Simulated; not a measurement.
`C[Si](C)(C)[Al]([F])[Cl]`. Charge 0, multiplicity 1. All single points use the PBE0-D4/def2-TZVP geometry. It is one conformer, not always the lowest.

```xyz
16

C     0.974    1.597   -0.125
Si    0.001   -0.007   -0.048
C     1.024   -1.413   -0.764
C    -1.593    0.162   -1.032
Al   -0.537   -0.503    2.291
F    -1.386   -1.851    2.723
Cl    0.036    0.734    3.892
H     0.401    2.431    0.286
H     1.906    1.525    0.440
H     1.224    1.837   -1.162
H     1.249   -1.209   -1.816
H     1.973   -1.532   -0.237
H     0.487   -2.363   -0.714
H    -2.210    0.984   -0.664
H    -2.188   -0.753   -0.988
H    -1.361    0.362   -2.083
```

Question: What is the dipole moment at ωB97M-V/def2-TZVPP? (Estimate.)

Answer: The calculation gave: 3.14 D, with components (0.69, 0.64, -3.00) D in this frame, pointing from negative to positive charge.

Question: And with PBE, r2SCAN, B3LYP? (Best estimate.)

Answer: the program gave: PBE 3.18 D, r2SCAN 3.15 D, B3LYP 3.16 D.

Question: Give the Mulliken charges with ωB97M-V, r2SCAN, PBE in def2-TZVPP. (An estimate is asked.)

Answer: The calculation gave: 
```tsv
atom	ωB97M-V	r2SCAN	PBE
C1	-0.44	-0.30	-0.35
Si2	0.21	0.18	0.14
C3	-0.45	-0.31	-0.37
C4	-0.45	-0.31	-0.38
Al5	0.62	0.69	0.58
F6	-0.34	-0.35	-0.31
Cl7	-0.24	-0.27	-0.24
H8	0.12	0.08	0.10
H9	0.12	0.08	0.10
H10	0.12	0.07	0.10
H11	0.12	0.07	0.10
H12	0.12	0.07	0.10
H13	0.13	0.08	0.11
H14	0.12	0.07	0.10
H15	0.13	0.08	0.11
H16	0.12	0.07	0.10
```

B3LYP here is the variant with VWN-RPA as its local correlation; programs differ in this.

Wall times of runs on this molecule (16 atoms): PBE0-D4/def2-TZVPP single point, 3.9 s; B97M-V/def2-TZVPP single point, 6.5 s; wB97M-V/def2-TZVPP single point, 10 s; PBE0-D4/def2-TZVP relaxation, 28 s; PBE0-D4/def2-TZVP vibrational analysis, 2.3 min. They ran on one NVIDIA H100 GPU, with 2 threads (processor not recorded). Some GPUs were shared, and the program was a development build.
